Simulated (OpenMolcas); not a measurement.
Pa³⁺.

* Program: OpenMolcas 26.06
* Method: RASSCF
* Basis: ANO-RCC-VTZP [9s8p6d4f2g1h]
* Scalar Hamiltonian: DKH2, point nucleus
* Active space: 2 electrons in 12 orbitals (RAS2 5f; RAS3 6d, at most 1 electron)
* State averaging: 2S+1 = 3 even, 21 roots; 2S+1 = 1 even, 28 roots; 2S+1 = 3 odd, 35 roots; 2S+1 = 1 odd, 35 roots
* Spin-orbit coupling: RASSI with atomic mean-field integrals over the reference wave functions, term energies averaged over their components

Levels without dynamic correlation, in cm⁻¹ above 5f² ³H₄:

```json
{"Level": "5f² ³F₂", "E": "5467"}
{"Level": "5f² ¹D₂ [66 %]", "E": "19481"}
{"Level": "5f² ³P₀", "E": "21948"}
{"Level": "5f² ¹I₆", "E": "23499"}
```

On this reference, SS-RASPT2, IPEA 0.25 Eh, imaginary shift 0.1 Eh (closed shells correlated: 6s 6p) puts 5f² ³F₂ at 3550 cm⁻¹.

Question: Estimate the other levels at that method by one scale factor, and say how well it serves.

Answer: The factor is 3550 / 5467 = 0.649. Scaled values beside those that SS-RASPT2 gives:
```
         Level  Scaled  SS-RASPT2  Miss (%)
5f² ¹D₂ [66 %]   12643      14830     -14.7
       5f² ³P₀   14244      16620     -14.3
       5f² ¹I₆   15251      20210     -24.5
```
For these levels the scaled values miss SS-RASPT2 by up to 24.5 %, as correlation changes each term by its own factor, spin-orbit parts do not scale and CASPT2 has its own spread within terms. This holds within one configuration; levels of others move differently, and the target method has errors of its own against measurement.

Term energies are means over components that CASPT2 splits; among the terms shown or strongly mixed into the levels shown the widest spread is 1300 cm-1 (5f² ¹I, SS-RASPT2). Without dynamic correlation excited terms often stand tens of per cent too high (terms of higher spin than the ground term too low), and those without a measured partner can miss by more than the paired ones (holds for RASSCF). Without dynamic correlation the f → d energies are rough (holds for RASSCF). The CASPT2 spread within a term exceeds the gap to the next term for 5f² ³P and 5f² ¹I, so the order of their levels is uncertain (holds for SS-RASPT2). Only configurations of the active space appear.

A share in square brackets marks a mixed level and gives the weight of the term that names it, the lowest over the columns.

Run times: of two timed runs behind this, the shorter took 34 s of wall time and the longer 9.4 min, on one thread (processor not recorded). Launch command: `OMP_NUM_THREADS=1 MOLCAS_MEM=2252 MOLCAS_PROJECT=a pymolcas a.inp > a.log`.
